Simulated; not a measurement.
Trial structure: C2H8Cl2Si2 (intended: SMILES C[SiH2][Si@H](Cl)CCl), all coordinates scaled by 0.85.

```xyz
14

C     -2.0805     0.3032    -0.0769
Si    -0.7644    -0.5281     0.2267
Si     0.7546     0.5203    -0.2174
Cl     0.6808     0.9514    -1.9419
C      2.0808    -0.3061     0.0623
Cl     2.2045    -0.5872     1.5424
H     -2.0785     1.0931     0.4380
H     -2.1072     0.5250    -0.9931
H     -2.8368    -0.2148     0.1438
H     -0.7255    -0.8227     1.4405
H     -0.7616    -1.5722    -0.4597
H      0.7575     1.5634     0.4710
H      2.8267     0.1950    -0.2233
H      2.0497    -1.1203    -0.4122
```
Charge 0, spin multiplicity 1.

Does this structure survive relaxation with PBE0/def2-TZVP, restricted as run, and what comes out?

After 13 energy evaluations the energy has fallen by 281.8 kcal/mol and the intended bonds are there. Against the start: No longer counted as bonds: Si3–Cl6 (2.53 → 2.95 Å). The end point (C1): minimum.

Final geometry:
```xyz
14

C     -2.5241     0.3106    -0.1754
Si    -0.9806    -0.5816     0.4036
Si     0.9372     0.6504    -0.1533
Cl     0.7594     1.2775    -2.1262
C      2.5192    -0.3651    -0.0430
Cl     2.6755    -0.8934     1.6582
H     -2.6311     1.2729     0.3298
H     -2.4838     0.4928    -1.2511
H     -3.4125    -0.2873     0.0399
H     -1.0138    -0.8004     1.8752
H     -0.8566    -1.9091    -0.2625
H      1.1180     1.8723     0.6715
H      3.4051     0.2167    -0.2974
H      2.4883    -1.2564    -0.6692
```

Bonds are judged by distance (1.2 times the sum of covalent radii, 1.32 for bridging hydrogen, 1.5 where pieces are held stiffly; atoms across a flat four-ring of two O, N, S or halogen bridges, and doubly bridged s-block atoms, are not joined).
